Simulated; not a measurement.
`CB[SiH2]N`. Total charge 0; spin multiplicity 1.

Cartesian coordinates in Å:
```
C -1.923 0.374 0.824
B -0.384 0.153 0.797
Si 0.635 -0.196 -0.903
N 2.260 -0.677 -0.575
H -2.465 0.149 -0.096
H -2.072 1.443 1.047
H -2.396 -0.147 1.663
H 0.207 0.265 1.840
H 0.498 1.047 -1.741
H -0.005 -1.272 -1.716
H 2.893 -0.902 -1.326
H 2.752 -0.237 0.186
```

**Question.** List the harmonic frequencies (cm⁻¹, unscaled) at PBE0-D4/def2-TZVP. (An estimate is asked.)

**Answer.** Computed: 13i, 56, 120, 204, 274, 373, 401, 580, 622, 710, 754, 821, 849, 862, 919, 959, 1041, 1139, 1300, 1430, 1458, 1583, 2111, 2184, 2564, 3006, 3075, 3130, 3601, 3694.

Wall time of a run on this molecule: PBE0-D4/def2-TZVP vibrational analysis, 3.1 min. It ran on 2 threads of Arm Neoverse V2. Shared host; development build.
